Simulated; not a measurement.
Isolated molecules relaxed with PBE0-D4/def2-TZVP; ΔE leaves out vibrations. CCSD(T)/CBS adds triple-zeta CCSD(T) − MP2 to the extrapolated MP2 energy (def2 sets, frozen cores). DFT in def2-TZVPP. B3LYP here is the variant with VWN-RPA as its local correlation; programs differ in this. For Ge outer-core shells are correlated without core-valence functions, which leaves a few kJ/mol of doubt a bond. Scalar relativity is left out up to krypton. Each species was taken in one conformer, which may not be the lowest.

`N[SiH2][CH2][GeH3]` + `NB(O)Cl` → `NB(Cl)[O][GeH3]` + `C[SiH2]N`  (ligand exchange at a Ge–C bond)

`N[SiH2][CH2][GeH3]`:

```xyz
13

N     0.002    0.631    1.974
Si   -1.122    0.048    0.814
C    -0.583    0.157   -0.975
Ge    1.217   -0.546   -1.280
H     0.806    0.088    2.242
H     0.167    1.616    2.097
H    -1.361   -1.387    1.126
H    -2.379    0.828    0.987
H    -0.604    1.195   -1.320
H    -1.287   -0.407   -1.597
H     1.395   -1.889   -0.544
H     1.477   -0.774   -2.781
H     2.271    0.439   -0.745
```

`NB(O)Cl`:

```xyz
7

N     0.583   -0.378   -0.861
B    -0.063    0.177    0.242
O    -1.271   -0.298    0.651
Cl    0.711    1.527    1.121
H     1.473   -0.054   -1.190
H     0.181   -1.138   -1.381
H    -1.614    0.163    1.418
```

`NB(Cl)[O][GeH3]`:

```xyz
10

N    -0.894   -0.175   -1.398
B     0.480   -0.213   -1.122
Cl    1.578   -0.568   -2.486
O     1.049   -0.004    0.086
Ge    0.298    0.256    1.681
H    -1.594    0.053   -0.714
H    -1.250   -0.330   -2.323
H     1.272    1.155    2.446
H     0.129   -1.117    2.343
H    -1.068    0.942    1.486
```

`C[SiH2]N`:

Cartesian coordinates in Å:
```
C -0.706 0.448 -1.122
Si -0.119 -0.609 0.307
N 1.151 0.043 1.268
H -1.510 -0.056 -1.666
H 0.106 0.644 -1.827
H -1.089 1.410 -0.770
H 0.372 -1.904 -0.239
H -1.272 -0.850 1.217
H 2.094 0.079 0.919
H 0.973 0.795 1.913
```

```
             level  ΔE (kJ/mol)  difference from CCSD(T)/CBS
            PBE-D4        -18.8                          3.9
         r2SCAN-D4        -25.2                         -2.5
           PBE0-D4        -19.1                          3.6
          B3LYP-D4        -29.7                         -7.0
           ωB97X-V        -27.8                         -5.1
           ωB97M-V        -24.5                         -1.8
            B2PLYP        -31.5                         -8.8
               PBE        -20.7                          2.0
            r2SCAN        -25.7                         -3.0
              PBE0        -20.8                          1.9
             B3LYP        -32.7                        -10.0
   CCSD/def2-TZVPP        -27.0                         -4.3
CCSD(T)/def2-TZVPP        -25.6                         -2.9
SCS-MP2/def2-QZVPP        -29.5                         -6.8
      HF/CBS(def2)        -46.7                        -24.0
     MP2/CBS(def2)        -21.2                          1.5
       CCSD(T)/CBS        -22.7                            0
```

Largest T1 diagnostic among the species: 0.012.

The D4 term adds +3.1 kJ/mol with B3LYP and +1.7 kJ/mol with PBE0; it sums over pairs of atoms, weighted by their polarisabilities, and B3LYP, whose exchange is more repulsive, gets the larger term. In def2-TZVPP, CCSD(T) changes the Hartree–Fock value by +18.6 kJ/mol (the triples alone add +1.5 kJ/mol) and MP2 changes it by +20.1 kJ/mol.

CCSD(T)/CBS has its own doubt, a few kJ/mol and more with outer-core shells, so smaller differences from it don't rank the levels.

Wall-clock times of runs on species here (7 to 13 atoms): PBE-D4/def2-TZVPP single point (4 runs), 2 to 2.6 s each; B3LYP-D4/def2-TZVPP single point (4 runs), 2.8 to 5.5 s each; wB97X-V/def2-TZVPP single point (4 runs), 4.8 to 8.5 s each; wB97M-V/def2-TZVPP single point (4 runs), 6.5 to 13 s each; PBE0-D4/def2-TZVP relaxation (4 runs), 16 to 55 s each; CCSD(T)/def2-TZVPP single point (4 runs), 26 s to 3.9 min each. They ran on 2 to 4 threads of Arm Neoverse V2 (where recorded). Some hosts were shared, so the times are rough. The program was a development build.
